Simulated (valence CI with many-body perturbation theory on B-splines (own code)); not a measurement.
**Mt LXXVI: electric-dipole lines**

Level of theory: relativistic CI+MBPT: six valence electrons over a frozen Dirac-Fock core [Ar] 3d10, a basis of 9 s, 9 p, 8 d, 6 f, 3 g, 1 h functions for each j, with the one-electron correlation potential Σ1 (screened to all orders), the two-electron term Σ2, the three-electron term Σ3, Breit, model QED; selected single and double excitations, second order for the rest, scaled by the run's own slope (own B-spline code, finite nucleus).

The last digits are not significant, and no measured levels were compared; by estimate large intervals hold to a few tenths of a per cent, small ones and those within an open d or f shell to about a per cent. Among the levels kept, up to 890 cm⁻¹ of a level comes from second order outside the variational space, and about a tenth of that is noise between levels of different J, which matters for small intervals.

Lines 101 to 150 of 171 in falling wavelength, among levels below 1119.5 eV, chosen from the strongest by gf and those to the six lowest levels. Wavelengths and rates use the calculated energies. Electric multipoles are in the length gauge with retardation, E1 and E2 with the static RPA response of the core. Weak lines are less certain than strong ones. Lines between different terms over intervals too small for the method are left out, as are lines whose strength nearly cancels. The highest levels of a list are the least certain.

Levels are named by their leading jj configuration (3d3/2^4 stands for four electrons in 3d with j = 3/2), which in mixed levels can hold well under half, so a name can repeat and another be missing. Letters in brackets count levels of one name in rising energy.

```tsv
λ vac (nm)	Upper	Lower	A (s⁻¹)	S (a.u.) with core polarisation	S without
2.818	(4s^2 4p1/2^2 4d3/2 4d5/2) J=3	(4s^2 4p1/2^2 4p3/2 4d3/2) J=3	4.40e+11	3.41e-02	3.53e-02
2.809	(4s^2 4p1/2^2 4d5/2^2) J=4	(4s^2 4p1/2^2 4p3/2 4d5/2) J=3	3.20e+12	3.16e-01	3.27e-01
2.800	(4s^2 4p1/2^2 4d3/2 4d5/2) J=4	(4s^2 4p1/2^2 4p3/2 4d3/2) J=3	3.99e+11	3.89e-02	4.03e-02
2.787	(4s^2 4p1/2^2 4p3/2 4d5/2) J=2	(4s^2 4p1/2^2 4p3/2^2) J=2	1.20e+12	6.41e-02	6.65e-02
2.783	(4s^2 4p1/2^2 4d5/2^2) J=2	(4s^2 4p1/2^2 4p3/2 4d5/2) J=3	4.52e+11	2.40e-02	2.49e-02
2.772	(4s^2 4p1/2^2 4d3/2 4d5/2) J=3	(4s^2 4p1/2^2 4p3/2 4d3/2) J=2	6.93e+11	5.10e-02	5.29e-02
2.772	(4s^2 4p1/2^2 4d3/2 4d5/2) J=2	(4s^2 4p1/2^2 4p3/2 4d3/2) J=3	3.14e+10	1.65e-03	1.72e-03
2.770	(4s^2 4p1/2^2 4d3/2 4d5/2) J=2	(4s^2 4p1/2^2 4p3/2 4d3/2) J=1	6.01e+11	3.15e-02	3.27e-02
2.738	(4s^2 4p1/2^2 4d3/2 4d5/2) J=1	(4s^2 4p1/2^2 4p3/2 4d3/2) J=1	8.72e+11	2.65e-02	2.75e-02
2.736	(4s^2 4p1/2^2 4d5/2^2) J=0	(4s^2 4p1/2^2 4p3/2 4d5/2) J=1	3.84e+12	3.89e-02	4.03e-02
2.736	(4s^2 4p1/2^2 4p3/2 4d5/2) J=1	(4s^2 4p1/2^2 4p3/2^2) J=0	1.87e+12	5.68e-02	5.89e-02
2.728	(4s^2 4p1/2^2 4d3/2 4d5/2) J=1	(4s^2 4p1/2^2 4p3/2 4d3/2) J=0	9.25e+11	2.78e-02	2.88e-02
2.727	(4s^2 4p1/2^2 4d3/2 4d5/2) J=2	(4s^2 4p1/2^2 4p3/2 4d3/2) J=2	9.18e+11	4.60e-02	4.77e-02
2.696	(4s^2 4p1/2^2 4d3/2 4d5/2) J=1	(4s^2 4p1/2^2 4p3/2 4d3/2) J=2	1.10e+11	3.19e-03	3.31e-03
2.686	(4s^2 4p1/2^2 4p3/2 4d5/2) J=3	(4s^2 4p1/2^2 4p3/2^2) J=2	3.30e+12	2.21e-01	2.29e-01
2.683	(4s^2 4p1/2^2 4d5/2^2) J=2	(4s^2 4p1/2^2 4p3/2 4d5/2) J=2	2.22e+12	1.06e-01	1.10e-01
2.656	(4s^2 4p1/2^2 4d5/2^2) J=4	(4s^2 4p1/2^2 4p3/2 4d5/2) J=4	8.49e+11	7.07e-02	7.33e-02
2.653	(4s^2 4p1/2^2 4p3/2 4f5/2) J=3	(4s^2 4p1/2^2 4p3/2 4d3/2) J=3	8.93e+10	5.76e-03	5.98e-03
2.648	(4s^2 4p1/2^2 4d3/2 4f5/2) J=2	(4s^2 4p1/2^2 4d3/2^2) J=2	9.13e+11	4.18e-02	4.34e-02
2.646	(4s^2 4p1/2^2 4p3/2 4d5/2) J=1	(4s^2 4p1/2^2 4p3/2^2) J=2	2.12e+11	5.81e-03	6.04e-03
2.630	(4s^2 4p1/2^2 4p3/2 4f5/2) J=2	(4s^2 4p1/2^2 4p3/2 4d3/2) J=3	6.27e+10	2.81e-03	2.92e-03
2.628	(4s^2 4p1/2^2 4p3/2 4f5/2) J=2	(4s^2 4p1/2^2 4p3/2 4d3/2) J=1	1.43e+12	6.40e-02	6.64e-02
2.615	(4s^2 4p1/2^2 4d3/2 4f5/2) J=1	(4s^2 4p1/2^2 4d3/2^2) J=0	1.38e+12	3.65e-02	3.78e-02
2.612	(4s^2 4p1/2^2 4p3/2 4f5/2) J=3	(4s^2 4p1/2^2 4p3/2 4d3/2) J=2	2.06e+12	1.27e-01	1.32e-01
2.608	(4s^2 4p1/2^2 4p3/2 4f5/2) J=1	(4s^2 4p1/2^2 4p3/2 4d3/2) J=1	6.32e+11	1.66e-02	1.72e-02
2.599	(4s^2 4p1/2^2 4p3/2 4f5/2) J=1	(4s^2 4p1/2^2 4p3/2 4d3/2) J=0	7.40e+11	1.92e-02	2.00e-02
2.590	(4s^2 4p1/2^2 4p3/2 4f5/2) J=2	(4s^2 4p1/2^2 4p3/2 4d3/2) J=2	1.90e+11	8.16e-03	8.47e-03
2.582	(4s^2 4p1/2^2 4d3/2 4f5/2) J=3	(4s^2 4p1/2^2 4d3/2^2) J=2	2.38e+12	1.41e-01	1.47e-01
2.575	(4s^2 4p1/2 4p3/2^2 4d3/2) J=1	(4s^2 4p1/2^2 4d3/2^2) J=0	6.12e+10	1.55e-03	1.60e-03
2.570	(4s^2 4p1/2^2 4p3/2 4f5/2) J=1	(4s^2 4p1/2^2 4p3/2 4d3/2) J=2	8.01e+10	2.01e-03	2.09e-03
2.566	(4s^2 4p1/2^2 4p3/2 4f5/2) J=4	(4s^2 4p1/2^2 4p3/2 4d3/2) J=3	3.28e+12	2.46e-01	2.55e-01
2.527	(4s^2 4p1/2^2 4d3/2 4f5/2) J=1	(4s^2 4p1/2^2 4d3/2^2) J=2	1.78e+11	4.26e-03	4.42e-03
2.492	(4s^2 4p1/2 4p3/2^2 4d3/2) J=2 [a]	(4s^2 4p1/2^2 4d3/2^2) J=2	1.08e+10	4.13e-04	4.28e-04
2.489	(4s^2 4p1/2 4p3/2^2 4d3/2) J=1	(4s^2 4p1/2^2 4d3/2^2) J=2	8.16e+09	1.86e-04	1.93e-04
2.456	(4s^2 4p1/2 4p3/2^3) J=1	(4s^2 4p1/2^2 4p3/2 4d3/2) J=1	1.66e+10	3.65e-04	3.80e-04
2.456	(4s^2 4p1/2 4p3/2^2 4d3/2) J=3 [a]	(4s^2 4p1/2^2 4d3/2^2) J=2	8.99e+10	4.60e-03	4.78e-03
2.448	(4s^2 4p1/2 4p3/2^3) J=1	(4s^2 4p1/2^2 4p3/2 4d3/2) J=0	1.85e+10	4.01e-04	4.16e-04
2.423	(4s^2 4p1/2 4p3/2^3) J=1	(4s^2 4p1/2^2 4p3/2 4d3/2) J=2	1.84e+09	3.87e-05	4.03e-05
2.420	(4s^2 4p1/2 4p3/2^3) J=2	(4s^2 4p1/2^2 4p3/2 4d3/2) J=3	2.75e+09	9.62e-05	9.98e-05
2.419	(4s^2 4p1/2 4p3/2^3) J=2	(4s^2 4p1/2^2 4p3/2 4d3/2) J=1	7.03e+10	2.46e-03	2.55e-03
2.388	(4s^2 4p1/2^2 4p3/2 4f7/2) J=3	(4s^2 4p1/2^2 4p3/2 4d3/2) J=3	3.29e+09	1.55e-04	1.61e-04
2.386	(4s^2 4p1/2 4p3/2^3) J=2	(4s^2 4p1/2^2 4p3/2 4d3/2) J=2	2.74e+10	9.20e-04	9.57e-04
2.380	(4s^2 4p1/2^2 4p3/2 4f7/2) J=4	(4s^2 4p1/2^2 4p3/2 4d3/2) J=3	2.11e+11	1.26e-02	1.31e-02
2.356	(4s^2 4p1/2^2 4d3/2 4f7/2) J=3	(4s^2 4p1/2^2 4d3/2^2) J=2	8.18e+09	3.69e-04	3.84e-04
2.355	(4s^2 4p1/2^2 4p3/2 4f7/2) J=3	(4s^2 4p1/2^2 4p3/2 4d3/2) J=2	9.31e+09	4.20e-04	4.37e-04
2.328	(4s^2 4p1/2^2 4p3/2 4f7/2) J=2	(4s^2 4p1/2^2 4p3/2 4d3/2) J=3	4.27e+09	1.33e-04	1.39e-04
2.327	(4s^2 4p1/2^2 4p3/2 4f7/2) J=2	(4s^2 4p1/2^2 4p3/2 4d3/2) J=1	8.04e+09	2.50e-04	2.60e-04
2.320	(4s^2 4p1/2 4p3/2^2 4d3/2) J=3 [b]	(4s^2 4p1/2^2 4d3/2^2) J=2	3.31e+10	1.43e-03	1.48e-03
2.305	(4s^2 4p1/2 4p3/2^2 4d3/2) J=2 [c]	(4s^2 4p1/2^2 4d3/2^2) J=2	1.05e+10	3.17e-04	3.30e-04
2.296	(4s^2 4p1/2^2 4p3/2 4f7/2) J=2	(4s^2 4p1/2^2 4p3/2 4d3/2) J=2	2.34e+09	7.00e-05	7.29e-05
```

Time and hardware: the calculation behind this needed 12 min on one thread of Intel Xeon at 2.3 GHz. The host was shared with other jobs, which can slow a run.
